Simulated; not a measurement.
All-electron atom: the dysprosium ion Dy4+ in [Xe] 4f8. Calculated with a radial shooting solver on a logarithmic mesh with Libxc functionals: scalar-relativistic Kohn-Sham, LDA (Slater exchange, Perdew-Wang correlation), spin-polarised, spherical densities, finite nucleus; open shells are filled with parallel spins first (spin-orbit coupling, left out, can overturn this in heavy ions); Fermi nuclear charge, rms radius 5.2218 fm.

Local quantities along the radius. ELF = 1/(1 + alpha^2) is the electron localisation function; alpha = (tau - tau_W)/tau_unif compares the Pauli kinetic energy density with that of the uniform gas (summed over spins); r v_xc is r times the local exchange-correlation potential of spin up (hartree bohr). tau is taken from the large components.

r (bohr)    ELF    alpha    r v_xc
0.002069  0.999  0.02785   -0.1321
0.00276   0.999  0.03167   -0.1669
0.003681  0.999  0.03799   -0.2087
0.004909  0.998  0.04872   -0.2576
0.006496  0.996  0.06726   -0.3107
0.008664  0.989   0.1039   -0.3683
0.01156   0.968   0.1819   -0.4241
0.01541   0.884   0.3627   -0.4722
0.02039   0.637   0.7542   -0.5093
0.0272    0.363    1.326   -0.5495
0.03628   0.372    1.298   -0.6221
0.04838   0.617   0.7883   -0.7352
0.06453   0.744   0.5870   -0.8431
0.08538   0.595   0.8254   -0.8958
0.1139    0.343    1.383   -0.9339
0.1519    0.532   0.9381    -1.066
0.2026    0.740   0.5926    -1.190
0.268     0.493    1.014    -1.156
0.3575    0.261    1.683    -1.157
0.4768    0.677   0.6909    -1.359
0.636     0.664   0.7121    -1.401
0.8482    0.365    1.318    -1.267
1.122     0.440    1.129    -1.185
1.497     0.672   0.6993    -1.091
1.996     0.537   0.9289   -0.8520
2.663     0.123    2.667   -0.5274
3.523     0.004    15.69   -0.2496
4.699     0.000    251.1  -0.07669

On this mesh the ELF has minima near r = 0.031, 0.11, 0.36, 0.97 bohr, which separate the shells, and maxima near 0.065 (0.74), 0.20 (0.74), 0.55 (0.73), 1.5 (0.67).

The run behind this needed 0.34 s (wall time) on one thread of Arm Neoverse N1. The host was shared with other jobs.
